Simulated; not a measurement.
Input (CCSD(T)/aug-cc-pV(D+d)Z):
A basis named .json is the Basis Set Exchange file of that set.

Input:
```yaml
crystal:
  periodic: [false, false, false]
  atoms:
    - {symbol: Si, position_ang: [-0.00897005, -0.01185831, 1.03191828]}
    - {symbol: Cl, position_ang: [1.13086683, 1.29297351, -0.40030734]}
    - {symbol: Cl, position_ang: [-1.12347973, -1.28320784, -0.44950771]}
basis:
  gaussian:
    orbitals: aug-cc-pV_D+d_Z.json
total_charge: -1
magnetization: {spin_polarized: true, initial_magnetization: 1}
correlation: {method: ccsd_t, electrons: outside_noble_gas}
output: {forces: true}
```

End of the output:

```
determinant -32872.98097959 eV, -1208.0597688931 hartree, with singles and doubles -32884.44624560 eV, -1208.4811096476 hartree
determinant -32870.63347354 eV, -1207.9734996370 hartree, with singles and doubles -32882.40494126 eV, -1208.4060930967 hartree
determinant -32870.61009097 eV, -1207.9726403436 hartree, with singles and doubles -32882.31878983 eV, -1208.4029270900 hartree
determinant -32869.93916098 eV, -1207.9479841210 hartree, with singles and doubles -32881.67647637 eV, -1208.3793225059 hartree
determinant -32869.80041102 eV, -1207.9428851541 hartree, with singles and doubles -32881.35860641 eV, -1208.3676410003 hartree
15 core orbitals not correlated
reference -32872.98097959 eV, -1208.0597688931 hartree; 10, 9 occupied and 71, 72 virtual orbitals, 948 factors
densities: 0.85 GiB planned
second order -10.46400850 eV of doubles, -0.00000000 eV of singles
coupled cluster: 0.58 GiB planned
cycle   1  -11.45701398 eV  change   -1.3e-1 eV  update   2.4e-2
cycle   2  -11.47362653 eV  change   -1.7e-2 eV  update   6.2e-3
cycle   3  -11.47673090 eV  change   -3.1e-3 eV  update   3.1e-3
cycle   4  -11.47738590 eV  change   -6.5e-4 eV  update   8.5e-4
cycle   5  -11.47752411 eV  change   -1.4e-4 eV  update   3.5e-4
cycle   6  -11.47769830 eV  change   -1.7e-4 eV  update   1.7e-4
cycle   7  -11.47775733 eV  change   -5.9e-5 eV  update   6.9e-5
cycle   8  -11.47776776 eV  change   -1.0e-5 eV  update   2.9e-5
cycle   9  -11.47777078 eV  change   -3.0e-6 eV  update   1.2e-5
cycle  10  -11.47777198 eV  change   -1.2e-6 eV  update   4.2e-6
cycle  11  -11.47777262 eV  change   -6.4e-7 eV  update   1.6e-6
cycle  12  -11.47777274 eV  change   -1.2e-7 eV  update   6.2e-7
perturbative correction -0.39799742 eV, -0.0146261355 hartree
the calculation of the forces begins
mean field evaluation 288: about -32872.9792 eV, gradient 2.2e-2 eV
Total energy: -32884.85674976 eV, -1208.4961953970 hartree
Atom 0 at    -0.008970    -0.011858     1.031918 Å, force    -0.002745    -0.003629     0.315769 eV/Å
Atom 1 at     1.130867     1.292974    -0.400307 Å, force     0.084458     0.096762    -0.156071 eV/Å
Atom 2 at    -1.123480    -1.283208    -0.449508 Å, force    -0.081713    -0.093133    -0.159698 eV/Å
Dipole moment:     0.001268     0.001676    -0.145816 e Å
```
